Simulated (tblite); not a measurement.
Compound: C₇H₁₆Si₂.
Structure used (GFN2-xTB), in Å, numbered top down from 1:
```
atom  x, y, z in Å
C1     2.622   -0.221    2.611
C2     1.756    0.215    1.710
C3     1.762   -0.200    0.303
C4     1.390    0.793   -0.772
C5     0.486   -0.365   -0.495
C6    -0.884   -0.177    0.109
Si7   -1.325   -1.640    1.261
C8    -1.942   -0.029   -0.993
Si9   -1.743    1.504   -2.103
H10    3.391   -0.932    2.359
H11    2.599    0.113    3.634
H12    0.999    0.933    1.994
H13    2.563   -0.892    0.064
H14    1.974    0.809   -1.681
H15    1.068    1.771   -0.447
H16    0.510   -1.172   -1.221
H17   -0.884    0.748    0.695
H18   -1.359   -2.869    0.464
H19   -0.335   -1.762    2.329
H20   -2.654   -1.396    1.828
H21   -2.929    0.011   -0.525
H22   -1.938   -0.930   -1.611
H23   -0.580    1.385   -2.982
H24   -1.608    2.694   -1.259
H25   -2.949    1.633   -2.927
```

Level: GFN2-xTB in tblite, geometry and Hessian alike; calculated harmonic values, unscaled, isolated species. Against measured fundamentals such values can be off by several per cent, at times by over 20. Modes of hydrogen on silicon can be 10 to 20 % off. One conformer, not necessarily the lowest.

Harmonic wavenumbers (cm⁻¹): 46.3, 67.2, 83.0, 108.2, 133.1, 144.6, 154.7, 205.7, 238.2, 288.9, 314.9, 362.3, 392.7, 505.0, 506.7, 523.5, 549.4, 571.8, 685.3, 740.1, 748.4, 775.7, 781.3, 785.2, 786.7, 791.8, 803.9, 807.6, 840.1, 876.0, 885.8, 909.6, 971.4, 1008.1, 1014.8, 1027.5, 1060.9, 1073.3, 1103.9, 1106.7, 1155.5, 1192.0, 1213.2, 1253.9, 1261.0, 1278.8, 1309.7, 1340.6, 1403.1, 1429.5, 1473.4, 1482.5, 1700.8, 2240.9, 2247.4, 2249.8, 2253.6, 2274.8, 2294.0, 2927.5, 2946.7, 2964.9, 3011.6, 3031.0, 3064.4, 3081.6, 3093.2, 3100.6, 3129.0.

A = 1508, B = 728.9, C = 538.0 MHz; mass 156.079 u (most abundant isotopes); point group C1, symmetry number 1.

Problem. What is the zero-point energy?

Solution. ½Σν̃ = 43093 cm⁻¹ = 123.21 kcal/mol.

Problem. What is S at 500 K and 1 bar for an ideal gas of classical rigid rotors and harmonic oscillators?

Solution. Translation 43.64, rotation 32.22, vibration 69.03: S = 144.9 cal/(mol K).

Problem. And Cp and H(500 K) − H(0)?

Solution. Cp = 76.72 cal/(mol K), of which vibrations give 68.77 (their classical limit is 69 R = 137.1); H(500 K) − H(0) = 21.81 kcal/mol without the zero-point energy, 17.83 from vibrations.

Problem. Blend soft modes into free rotors: weight 1/[1 + (100 cm⁻¹/ν̃)⁴] for the oscillator and the rest for a rotor with moment μB/(μ + B), μ = h/(8π²ν), B = 10⁻⁴⁴ kg m². What vibrational entropy results?

Solution. 64.25 cal/(mol K) in place of 69.03, which changes −T·S at 500 K by +2.39 kcal/mol.

Problem. What must be added to the electronic energy to get the Gibbs energy at 500 K and 1 bar?

Solution. ZPE + [H(500 K) − H(0)] − T·S = 123.21 + 21.81 − 72.44 = 72.58 kcal/mol.

Problem. Which modes carry the vibrational entropy at 500 K?

Solution. 46.3 cm⁻¹: 5.99; 67.2 cm⁻¹: 5.26; 83.0 cm⁻¹: 4.84; 108.2 cm⁻¹: 4.31; 133.1 cm⁻¹: 3.91; 144.6 cm⁻¹: 3.74 cal/(mol K); the other 63 give 40.98 together.

Problem. How do the functions run with temperature in this model?

Solution. 
```json
{"T (K)": "100", "S (cal/(mol K))": "74.8", "Cp (cal/(mol K))": "23.0", "H − H(0) (kcal/mol)": "1.51", "G − H(0) (kcal/mol)": "-5.97", "ln q(vib)": "2.33"}
{"T (K)": "200", "S (cal/(mol K))": "94.8", "Cp (cal/(mol K))": "36.4", "H − H(0) (kcal/mol)": "4.46", "G − H(0) (kcal/mol)": "-14.49", "ln q(vib)": "5.96"}
{"T (K)": "300", "S (cal/(mol K))": "112.3", "Cp (cal/(mol K))": "51.3", "H − H(0) (kcal/mol)": "8.84", "G − H(0) (kcal/mol)": "-24.86", "ln q(vib)": "9.56"}
{"T (K)": "800", "S (cal/(mol K))": "186.6", "Cp (cal/(mol K))": "100.3", "H − H(0) (kcal/mol)": "48.69", "G − H(0) (kcal/mol)": "-100.57", "ln q(vib)": "27.21"}
{"T (K)": "1000", "S (cal/(mol K))": "210.1", "Cp (cal/(mol K))": "110.4", "H − H(0) (kcal/mol)": "69.82", "G − H(0) (kcal/mol)": "-140.28", "ln q(vib)": "33.65"}
```

q(vib) and H(0) count from the zero-point level.

Hindered rotation and anharmonicity are outside this model. Other conformers, if any are populated, would add a mixing term that is left out. The structure is chiral; the term R ln 2 for an equal mix with its mirror image is left out.

Timing: the GFN2-xTB harmonic vibrations run behind this (25 atoms in its input) took 2.4 s on one thread of Arm Neoverse N1. The host was shared, so the time is rough.
